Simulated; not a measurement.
Gas-phase electronic energies from the program, PBE0-D4/def2-TZVP geometries. CCSD(T)/CBS adds triple-zeta CCSD(T) − MP2 to the extrapolated MP2 energy (def2 sets, frozen cores). This one scheme is used for every species. DFT in def2-TZVPP. B3LYP here is the variant with VWN-RPA as its local correlation; programs differ in this. One conformer a species, not always the lowest.

Consider the formal exchange of groups at a B–Al bond: `[CH3][AlH][BH]N` + CH₃NH₂ → `NBCN` + `[CH3][AlH2]`.

```csv
level,ΔE (eV)
BLYP-D4,-0.25
B3LYP-D4,-0.27
r2SCANh-D4,-0.27
ωB97X-V,-0.28
r2SCANh,-0.27
BHLYP,-0.31
SCS-MP2/def2-TZVPP,-0.29
CCSD/def2-TZVPP,-0.26
```

Task: What does CCSD(T)/CBS give? (Estimate.)

Result: the program gave: -0.25 eV. The listed levels differ from it by 0.00, -0.02, -0.02, -0.03, -0.02, -0.06, -0.04, -0.01 eV.

Largest T1 diagnostic among the species: 0.012.

Leaving LDA and LC-ωPBE aside and taking each functional with its dispersion term where it has one, the values, not all of them listed here, spread over 0.21 eV, from B97M-V to PBE-D4. LDA lies −0.10 eV from PBE without D4. In def2-TZVPP, CCSD(T) changes the Hartree–Fock value by +0.09 eV (the triples alone add +0.02 eV) and MP2 changes it by +0.04 eV.

CCSD(T)/CBS has its own doubt, a few kJ/mol and more with outer-core shells, so smaller differences from it don't rank the levels.

Wall times of runs on species here (7 to 11 atoms): BLYP-D4/def2-TZVPP single point (4 runs), 0.9 to 5 s each; PBE0-D4/def2-TZVP vibrational analysis (4 runs), 25 s to 4.4 min each. They ran on 2 threads of Arm Neoverse N1 or Intel Xeon Platinum 8259CL (where recorded). Some hosts were shared, so the times are rough. The program was a development build.
